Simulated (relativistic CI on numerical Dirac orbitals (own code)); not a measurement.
**Fm⁴⁺: 5f valence photoemission**

Computed with this model: Dirac-Coulomb-Breit CI, KLI orbitals optimised for each configuration, model QED (radiative potential, 1s self-energy scaled to tabulated hydrogen-like ionisation energies), valence Slater integrals scaled by 0.7, multiplet model of photoemission in the sudden approximation; configurations [Rn] 5f10 → [Rn] 5f9; 80 K; Lorentzian 0.14 eV and Gaussian 0.3 eV FWHM. Energies are those of the free ion, without screening or charge transfer. The energies are binding energies and can lie tens of eV above those of solids. S is read from ⟨S²⟩ = S(S + 1).

Field parameters in Wybourne normalisation. The field is a parameter set, without covalency.

free ion: ground-state S = 1.73, centroid 57.80 eV. Peaks (eV, height): 55.9 (75), 56.8 (43), 57.3 (23), 57.9 (41), 58.8 (100), 60.5 (7).

D4h, B20 = -3500, B40 = 4270, B44 = 4910, B60 = -1090, B64 = 210 cm⁻¹: ground-state S = 1.75, centroid 57.81 eV. Peaks (eV, height): 55.9 (90), 56.8 (55), 57.3 (31), 57.9 (59), 58.8 (100), 60.5 (9).

Strongest unbroadened transitions for free ion:

```csv
Energy (eV),Relative strength
55.86,100.0
56.71,22.7
56.84,35.1
57.33,24.9
57.85,27.2
58.01,30.5
58.68,39.5
58.82,55.1
58.87,48.6
59.15,6.9
59.32,1.7
59.43,2.9
59.67,5.4
60.41,3.9
60.52,3.4
61.46,1.7
61.82,1.6
62.54,1.9
```
